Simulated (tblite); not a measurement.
Compound: C4H10BNSe.
Bonds: B1–N2, N2–C3 (triple), C3–C4, C4–C5, C5–Se6, Se6–C7. Hydrogens: H8, H9, H10 on B1; H11, H12 on C4; H13, H14 on C5; H15, H16, H17 on C7.
Bond orders are those of one Lewis drawing.

Computed with GFN2-xTB (tblite), gas phase: L-BFGS steps from a force-field or distance-geometry start until the largest atomic force falls under 0.01 eV/Å.

Step 3: E = -570.1637 eV
```
atom  x, y, z in Å  |  force x, y, z in eV/Å
B1     -3.8508   -0.2520   -0.2314   -0.005  -0.016   0.001
N2     -2.4883    0.1213    0.2230    0.022  -0.026   0.011
C3     -1.4298    0.4057    0.5924   -0.426   0.008  -0.048
C4     -0.1045    0.7679    1.0407   -0.132  -0.031  -0.092
C5      0.9522    0.1001    0.1606   -0.135   0.070   0.105
Se6     2.7628    0.5934    0.7724    0.024  -0.083  -0.112
C7      3.6266   -0.4670   -0.6186    0.004   0.051   0.037
H8     -4.3673   -0.9148    0.6138    0.234  -0.013   0.166
H9     -3.7546   -0.8727   -1.2456    0.264   0.031   0.008
H10    -4.4814    0.7428   -0.4091    0.221   0.181   0.042
H11     0.0213    1.8600    0.9955   -0.112  -0.140   0.031
H12     0.0361    0.4454    2.0814   -0.096   0.059  -0.077
H13     0.8667   -0.9868    0.2208    0.023   0.001  -0.066
H14     0.8595    0.4271   -0.8772   -0.015  -0.053   0.001
H15     4.6995   -0.3631   -0.5056    0.069  -0.013   0.010
H16     3.3298   -1.5054   -0.4932    0.042  -0.007  -0.028
H17     3.3153   -0.0899   -1.5903    0.018  -0.019   0.010
```

Step 4: E = -570.1827 eV
```
atom  x, y, z in Å  |  force x, y, z in eV/Å
B1     -3.8522   -0.2521   -0.2313   -0.009  -0.025   0.002
N2     -2.4955    0.1172    0.2206   -0.063  -0.022  -0.009
C3     -1.4430    0.4097    0.5937   -0.191   0.010  -0.022
C4     -0.1155    0.7657    1.0337   -0.145  -0.080   0.174
C5      0.9398    0.1032    0.1673    0.168  -0.056  -0.228
Se6     2.7666    0.5878    0.7649   -0.119   0.040   0.053
C7      3.6282   -0.4657   -0.6190    0.040  -0.016   0.083
H8     -4.3533   -0.9157    0.6239    0.172   0.004   0.099
H9     -3.7388   -0.8711   -1.2455    0.186   0.030   0.020
H10    -4.4679    0.7531   -0.4066    0.165   0.116   0.034
H11     0.0149    1.8493    0.9979   -0.105   0.129  -0.025
H12     0.0309    0.4498    2.0754   -0.134   0.007  -0.033
H13     0.8689   -0.9841    0.2164   -0.031  -0.045  -0.009
H14     0.8594    0.4233   -0.8758   -0.044  -0.026   0.040
H15     4.7002   -0.3642   -0.5052    0.110   0.006   0.013
H16     3.3331   -1.5017   -0.4951    0.018  -0.121  -0.017
H17     3.3172   -0.0924   -1.5858   -0.018   0.050  -0.175
```

Step 5: E = -570.1906 eV
```
atom  x, y, z in Å  |  force x, y, z in eV/Å
B1     -3.8530   -0.2526   -0.2313   -0.019  -0.017  -0.001
N2     -2.5007    0.1147    0.2190   -0.068  -0.010  -0.008
C3     -1.4516    0.4119    0.5943   -0.039   0.010   0.003
C4     -0.1229    0.7637    1.0321   -0.079  -0.055   0.161
C5      0.9363    0.1036    0.1678    0.174  -0.075  -0.240
Se6     2.7664    0.5858    0.7621   -0.155   0.083   0.110
C7      3.6295   -0.4651   -0.6181    0.048  -0.052   0.024
H8     -4.3437   -0.9161    0.6304    0.126   0.009   0.061
H9     -3.7281   -0.8699   -1.2451    0.135   0.023   0.020
H10    -4.4587    0.7600   -0.4048    0.128   0.068   0.028
H11     0.0101    1.8459    0.9987   -0.108   0.176  -0.043
H12     0.0263    0.4518    2.0725   -0.142  -0.032   0.022
H13     0.8695   -0.9835    0.2141   -0.046  -0.068   0.008
H14     0.8585    0.4213   -0.8751   -0.055  -0.002   0.011
H15     4.7024   -0.3646   -0.5047    0.080   0.012   0.014
H16     3.3350   -1.5020   -0.4963    0.022  -0.114  -0.014
H17     3.3179   -0.0928   -1.5861   -0.002   0.044  -0.157
```

**Question.** Estimate the geometry and energy of step 6. (The exact step hangs on the optimiser's Hessian estimate; all steps are aligned on step 5, rigid shifts and turns removed.)

**Answer.** E = -570.1990 eV, largest force 0.194 eV/Å
```
atom  x, y, z in Å  |  force x, y, z in eV/Å
B1     -3.8545   -0.2535   -0.2313   -0.022   0.002  -0.003
N2     -2.5082    0.1115    0.2171   -0.004   0.021   0.017
C3     -1.4629    0.4147    0.5953    0.126  -0.003   0.023
C4     -0.1327    0.7610    1.0314    0.043   0.013   0.059
C5      0.9346    0.1026    0.1657    0.047  -0.061  -0.121
Se6     2.7630    0.5851    0.7609   -0.136   0.083   0.110
C7      3.6317   -0.4652   -0.6175    0.041  -0.070  -0.060
H8     -4.3295   -0.9164    0.6396    0.054   0.010   0.013
H9     -3.7122   -0.8678   -1.2442    0.059   0.010   0.013
H10    -4.4447    0.7698   -0.4020    0.068   0.006   0.018
H11     0.0016    1.8448    0.9988   -0.107   0.131  -0.052
H12     0.0176    0.4531    2.0705   -0.134  -0.071   0.074
H13     0.8692   -0.9844    0.2114   -0.052  -0.074   0.015
H14     0.8561    0.4191   -0.8752   -0.062   0.026  -0.049
H15     4.7068   -0.3648   -0.5039    0.003   0.016   0.012
H16     3.3379   -1.5048   -0.4980    0.038  -0.049  -0.014
H17     3.3191   -0.0928   -1.5891    0.037   0.009  -0.055
```

The energy changes by -0.0084 eV. The first-order estimate −F·Δx gives -0.0130 eV and the mean of the old and new forces, exact on a quadratic surface, -0.0084 eV. The step makes an angle of 55° with the force vector and moves no atom by more than 0.017 Å.

The cost below is that of the whole relaxation. On one thread, Arm Neoverse V2 (aarch64), shared host with 32 logical CPUs at a one-minute load of 17, this took 0.2 s of wall time.
